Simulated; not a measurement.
Results of a calculation; reference values are marked as such.
Correlation energies from several functionals, in hartree. Species: No+ [Rn] 5f14 7s1; Ag+ [Kr] 4d10; Li+ [He]; Cm+ [Rn] 5f7 7s2. Level of theory: non-relativistic Kohn-Sham, PBE, spin-polarised, spherical densities, point nucleus (a radial shooting solver on a logarithmic mesh with Libxc functionals). Every spin shell is full or empty, so the densities are truly spherical. Functionals are evaluated on that one density, not self-consistently.

[
 {"functional": "PW92", "No+": "-10.936", "Ag+": "-4.4112", "Li+": "-0.13413", "Cm+": "-10.091"},
 {"functional": "VWN5", "No+": "-10.978", "Ag+": "-4.4307", "Li+": "-0.13477", "Cm+": "-10.130"},
 {"functional": "PZ", "No+": "-10.949", "Ag+": "-4.4089", "Li+": "-0.13351", "Cm+": "-10.095"},
 {"functional": "Chachiyo", "No+": "-10.826", "Ag+": "-4.3520", "Li+": "-0.13087", "Cm+": "-9.9791"},
 {"functional": "PBE", "No+": "-6.5924", "Ag+": "-2.4568", "Li+": "-0.044146", "Cm+": "-6.0119"},
 {"functional": "PBEsol", "No+": "-7.3349", "Ag+": "-2.7794", "Li+": "-0.055988", "Cm+": "-6.7100"},
 {"functional": "LYP", "No+": "-5.6243", "Ag+": "-2.3445", "Li+": "-0.047682", "Cm+": "-5.1890"},
 {"functional": "P86", "No+": "-7.3738", "Ag+": "-2.7783", "Li+": "-0.044681", "Cm+": "-6.7472"},
 {"functional": "OP (B88)", "No+": "-5.5457", "Ag+": "-2.2817", "Li+": "-0.060454", "Cm+": "-5.0955"},
 {"functional": "TPSS", "No+": "-6.5871", "Ag+": "-2.4586", "Li+": "-0.045239", "Cm+": "-6.0098"},
 {"functional": "revTPSS", "No+": "-6.6330", "Ag+": "-2.4879", "Li+": "-0.047978", "Cm+": "-6.0572"},
 {"functional": "SCAN", "No+": "-6.6614", "Ag+": "-2.4497", "Li+": "-0.040212", "Cm+": "-6.0830"},
 {"functional": "r2SCAN", "No+": "-6.6668", "Ag+": "-2.4629", "Li+": "-0.040212", "Cm+": "-6.0941"},
 {"functional": "B95", "No+": "-8.2478", "Ag+": "-2.9810", "Li+": "-0.049905", "Cm+": "-7.5208"}
]

Time and hardware: 4 timed runs behind this took 0.12 to 0.54 s of wall time each, on one thread (processor not recorded).
